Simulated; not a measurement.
Problem. Species: Cf2+. Configuration: [Rn] 5f10 (the NIST ground configuration). Calculated with a radial shooting solver on a logarithmic mesh with Libxc functionals: scalar-relativistic Kohn-Sham, BLYP, spin-polarised, spherical densities, finite nucleus; open shells are filled with parallel spins first (spin-orbit coupling, left out, can overturn this in heavy ions); Fermi nuclear charge, rms radius 5.84 fm (estimated from 0.836 A^(1/3) + 0.57 fm). Some entries of the table are withheld. Estimate them.

| orbital | occ. | eigenvalue (eV) | <r> (bohr) | <r^2> (bohr^2) |
|---|---|---|---|---|
| 1s down | 1 | -135510.8 | 0.01240 | 0.0002179 |
| 1s up | 1 | -135510.8 | 0.01240 | 0.0002179 |
| 2s up | 1 | -25983.88 | 0.05199 | 0.003227 |
| 2s down | 1 | -25983.86 | 0.05199 | 0.003227 |
| 2p up | 3 | -21084.34 | 0.04935 | 0.002991 |
| 2p down | 3 | -21084.32 | 0.04935 | 0.002991 |
| 3s up | 1 | -6701.596 | 0.1343 | 0.02069 |
| 3s down | 1 | -6701.087 | 0.1343 | 0.02069 |
| 3p up | 3 | -5361.100 | 0.1400 | 0.02278 |
| 3p down | 3 | -5360.561 | 0.1400 | 0.02278 |
| 3d up | 5 | -4307.034 | 0.1278 | 0.01908 |
| 3d down | 5 | -4306.608 | 0.1278 | 0.01908 |
| 4s up | 1 | -1778.312 | 0.2889 | 0.09419 |
| 4s down | 1 | -1777.984 | 0.2890 | 0.09420 |
| 4p up | 3 | -1341.444 | 0.3140 | 0.1119 |
| 4p down | 3 | -1341.172 | 0.3140 | 0.1119 |
| 4d up | 5 | -940.2323 | 0.3247 | 0.1212 |
| 4d down | 5 | -939.9287 | 0.3247 | 0.1211 |
| 4f up | 7 | -529.3494 | 0.3157 | 0.1159 |
| 4f down | 7 | -528.8635 | 0.3156 | 0.1158 |
| 5s up | 1 | -416.1204 | 0.5897 | 0.3886 |
| 5s down | 1 | -414.5591 | 0.5889 | 0.3876 |
| 5p up | 3 | -277.1285 | 0.6675 | 0.4999 |
| 5p down | 3 | -275.1295 | 0.6664 | 0.4985 |
| 5d up | 5 | -141.5108 | (1) | 0.6799 |
| 5d down | 5 | -139.1799 | (2) | 0.6784 |
| 6s up | 1 | -71.2074 | 1.299 | 1.887 |
| 6s down | 1 | -69.1711 | 1.307 | 1.911 |
| 6p up | 3 | -38.9388 | 1.640 | 3.032 |
| 6p down | 3 | -37.5029 | 1.660 | 3.110 |
| 5f up | 7 | -19.1257 | 1.173 | 1.700 |
| 5f down | 3 | -16.9366 | 1.203 | 1.813 |

Solution. 
(1) 5d up <r> (bohr): 0.7738
(2) 5d down <r> (bohr): 0.7728

The run behind this took 0.46 s of wall time on one thread (processor not recorded).
